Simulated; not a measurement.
Reactions of ClFGaH3Si (`[F][Ga]([SiH3])[Cl]`).

Computed with an electronic-structure code on PBE0-D4/def2-TZVP structures; ΔE is electronic, products minus reactants. CCSD(T)/CBS adds triple-zeta CCSD(T) − MP2 to the extrapolated MP2 energy (def2 sets, frozen cores). This one scheme is used for every species. Functionals use def2-TZVPP. For Ga, Ge outer-core shells are correlated without core-valence functions, which leaves a few kJ/mol of doubt a bond. Scalar relativity is left out up to krypton. Each species was taken in one conformer, which may not be the lowest.

| reaction | CCSD(T)/CBS(def2) (kcal/mol) |
| --- | --- |
| `[F][Ga]([SiH3])[Cl]` + `[F][GeH2][Cl]` → `[F][Ga]([F])[SiH3]` + `[Cl][GeH2][Cl]` | ? |
| `[F][Ga]([SiH3])[Cl]` + `CB(N)CCl` → `CB(N)C[SiH3]` + `[F][Ga]([Cl])[Cl]` | -34.0 |
| `[F][Ga]([SiH3])[Cl]` + `O=[CH][AlH][OH]` → `O=[CH][Al]([OH])[SiH3]` + `[F][GaH][Cl]` | 5.5 |
| `[F][Ga]([SiH3])[Cl]` + `C[O][AlH][SH]` → `C[O][AlH][S][SiH3]` + `[F][GaH][Cl]` | -7.3 |
| `[F][Ga]([SiH3])[Cl]` + `C=NC=N` → `C=N/C=N/[SiH3]` + `[F][GaH][Cl]` | -1.7 |
| `[F][Ga]([SiH3])[Cl]` + H₂ → `[F][GaH][Cl]` + SiH₄ | ? |
| `[F][Ga]([SiH3])[Cl]` + `N[SiH2]F` → `[NH2][Ga]([F])[Cl]` + `F[SiH2][SiH3]` | 17.1 |
| `[F][Ga]([SiH3])[Cl]` + H–F → `[F][Ga]([F])[Cl]` + SiH₄ | -6.8 |
| `[F][Ga]([SiH3])[Cl]` + `N=C[Si](O)(F)[SiH3]` → `N=[CH][Ga]([F])[SiH3]` + `O[Si](F)([SiH3])Cl` | ? |

(1) Fill in the missing values. (Best estimate.)

Largest T1 diagnostic: 0.016, for `O=[CH][Al]([OH])[SiH3]`.

Answers

(1) The calculation gave: `[F][Ga]([SiH3])[Cl]` + `[F][GeH2][Cl]` → `[F][Ga]([F])[SiH3]` + `[Cl][GeH2][Cl]`: +4.6 kcal/mol; `[F][Ga]([SiH3])[Cl]` + H₂ → `[F][GaH][Cl]` + SiH₄: +2.5 kcal/mol; `[F][Ga]([SiH3])[Cl]` + `N=C[Si](O)(F)[SiH3]` → `N=[CH][Ga]([F])[SiH3]` + `O[Si](F)([SiH3])Cl`: +7.3 kcal/mol.

Wall-clock times of runs on species here (2 to 15 atoms): PBE0-D4/def2-TZVPP single point (24 runs), 0.05 to 4.3 s each on 2 to 4 threads, plus one NVIDIA H100 GPU for one of the runs; PBE0-D4/def2-TZVP vibrational analysis (19 runs), 0.15 s to 4.4 min each on 2 to 4 threads. They ran on various AMD EPYC, Arm Neoverse and Intel Xeon processors (where recorded). Some hosts and some GPUs were shared, and the program was a development build.
